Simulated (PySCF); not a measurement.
Isomers of C8H7N, mass 117.058 u with the commonest isotopes. Theory: PBE0-D3(BJ)/def2-SVP geometry optimisation, gas phase in PySCF. One conformer each, none proved a minimum here; rigid rotors.

**Question.** Order these by radius of gyration √(Σ m r²/M), smallest first.
A. `[CH2:1]=[C:2]=[C:3]=[CH:4][n:5]1[cH:6][cH:7][cH:8][cH:9]1` with C3–C4–N5–C6 180°
B. `[CH:1]#[C:2][C:3]1=[C:4]([N:5]=[CH2:6])[CH:7]=[CH:8][CH2:9]1` with C3–C4–N5–C6 48°
C. `N#CC1=C[C@@H]2C=C[C@H]1C2`
D. `Cc1cccc(C#N)c1` (meta-tolunitrile)
E. `CC#Cc1ccccn1`
F. `[CH2:1]=[C:2]=[CH:3][c:4]1[cH:5][cH:6][cH:7][cH:8][n:9]1` with C2–C3–C4–C5 0°

**Answer.** C (1.983 Å), B (2.082 Å), D (2.213 Å), F (2.268 Å), E (2.424 Å), A (2.464 Å).

**Question.** Order these by dipole moment, smallest first.
A. `CC#Cc1cccnc1`
B. `CC#CC1=CC=CC=N1`
C. `[CH2:1]=[C:2]=[C:3]=[CH:4][n:5]1[cH:6][cH:7][cH:8][cH:9]1` with C3–C4–N5–C6 180°
D. para-tolunitrile, `Cc1ccc(C#N)cc1`
E. `[CH2:1]=[C:2]=[CH:3][c:4]1[cH:5][cH:6][cH:7][cH:8][n:9]1` with C2–C3–C4–C5 0°
F. meta-tolunitrile (`c1cc(C#N)cc(c1)C`)
G. `[CH:1]#[C:2][C:3]1=[C:4]([N:5]=[CH2:6])[CH:7]=[CH:8][CH2:9]1` with C3–C4–N5–C6 48°
H. `N#CC1=C[C@@H]2C=C[C@H]1C2`

**Answer.** C (0.64 D), G (1.29 D), B (1.84 D), E (2.06 D), A (2.59 D), H (4.49 D), F (4.81 D), D (5.12 D).

**Question.** Order these by out-of-plane moment Σ m c² = (Ia + Ib − Ic)/2, smallest first.
A. `[CH:1]#[C:2][C:3]1=[C:4]([N:5]=[CH2:6])[CH:7]=[CH:8][CH2:9]1` with C3–C4–N5–C6 48°
B. `[CH2:1]=[C:2]=[C:3]=[CH:4][n:5]1[cH:6][cH:7][cH:8][cH:9]1` with C3–C4–N5–C6 180°
C. `N#CC1=C[C@@H]2C=C[C@H]1C2`
D. `[CH2:1]=[C:2]=[CH:3][c:4]1[cH:5][cH:6][cH:7][cH:8][n:9]1` with C2–C3–C4–C5 0°

**Answer.** B (0.00 u·Å²), D (1.77 u·Å²), A (6.66 u·Å²), C (53.91 u·Å²).

| SMILES | point group | Ia (u·Å²) | Ib (u·Å²) | Ic (u·Å²) | κ | μa (D) | μb (D) | μc (D) |
| --- | --- | --- | --- | --- | --- | --- | --- | --- |
| C=C=Cc1ccccn1 | Cs | 106.92 | 496.73 | 600.11 | -0.91 | 0.01 | 2.06 | 0.00 |
| C#CC1=C(N=C)C=CC1 | C1 | 221.05 | 292.79 | 500.52 | 0.12 | 0.05 | 0.54 | 1.16 |
| CC#Cc1ccccn1 | Cs | 89.02 | 600.22 | 686.05 | -0.96 | 0.11 | 1.84 | 0.00 |
| N#CC1=C[C@@H]2C=C[C@H]1C2 | C1 | 130.92 | 383.40 | 406.49 | -0.94 | 4.43 | 0.69 | 0.14 |
| Cc1cccc(C#N)c1 | – | 152.80 | 422.15 | 571.78 | -0.74 | 4.71 | 1.00 | 0.05 |
| C=C=C=Cn1cccc1 | Cs | 83.89 | 626.84 | 710.73 | -0.96 | 0.33 | 0.55 | 0.00 |
| Cc1ccc(C#N)cc1 | Cs | 91.84 | 515.61 | 604.27 | -0.94 | 5.12 | 0.01 | 0.05 |
| CC#Cc1cccnc1 | – | 89.18 | 609.67 | 695.66 | -0.96 | 1.81 | 1.85 | 0.00 |

Time and hardware: 8 timed runs behind this (PBE0-D3(BJ)/def2-SVP geometry optimisation; inputs of 16 atoms) took 29 s to 2.1 min of wall time each (median 45 s), on one thread of Arm Neoverse N1 or Arm Neoverse V1 (where recorded). Some hosts were shared, so the times are rough.
